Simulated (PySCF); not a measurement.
## Correlation energy of Fr⁷⁷⁺ (francium, charge +77)

Starting occupation: [Ne]. All numbers are calculated (PySCF 2.14, X2C-1e with screened-nucleus spin-orbit coupling, Gaussian nucleus, in an uncontracted even-tempered set (16 s from 17 bohr⁻², ratio 2.6; 14 p from 22 bohr⁻², ratio 2.6; 6 d from 22 bohr⁻², ratio 2.8; 3 f from 460 bohr⁻², ratio 2.8)). Frozen: 1s2; 8 electrons correlated; the 50 highest virtual spinors left out.

MP2 pair energies summed by pair of shells (mhartree):

```csv
pair,energy,share (%)
2p1/2-2p3/2,-111.57,32.5
2p3/2-2p3/2,-103.08,30.1
2p3/2-2s1/2,-54.91,16.0
2p1/2-2s1/2,-31.53,9.2
2p1/2-2p1/2,-26.74,7.8
2s1/2-2s1/2,-15.13,4.4
```

Total MP2 correlation energy: -342.95 mhartree.

The virtual space was cut to 52 spinors, which keep -282.69 of the -342.95 mhartree of MP2 correlation.

```csv
level,correlation energy (mhartree)
CCSD,-283.39
(T),-0.01
CCSD(T),-283.40
```

Diagnostics: T1 = 1.3e-05, largest double amplitude 0.002.

Cost of the coupled-cluster step: roughly 18 core-seconds, for 8 occupied and 52 virtual spinors.

Iterations:

```
Init t2, MP2 energy = -0.282692908183033
CCSD nocc = 8, nmo = 60
Init t2, MP2 energy = -0.282692908183033
Init E_corr(GCCSD) = -0.282692908183033
cycle = 1  E_corr(GCCSD) = -0.283376512334346  dE = -0.000683604151  norm(t1,t2) = 8.78069e-05
cycle = 2  E_corr(GCCSD) = -0.283388208308454  dE = -1.16959741e-05  norm(t1,t2) = 1.42028e-06
cycle = 3  E_corr(GCCSD) = -0.283388348956755  dE = -1.40648301e-07  norm(t1,t2) = 3.09659e-08
cycle = 4  E_corr(GCCSD) = -0.283388348797291  dE = 1.59463498e-10  norm(t1,t2) = 1.34554e-10
GCCSD converged
E(GCCSD) = -15946.49854825748  E_corr = -0.2833883487972912
```

The coupled-cluster values are those of the cut space; adding the MP2 remainder, -60.26 mhartree, estimates the full space.

At this charge the one-electron X2C treatment keeps the bare 1/r₁₂, with no two-electron picture change or Breit term. The effect here is smaller than on the frozen 1s shell.
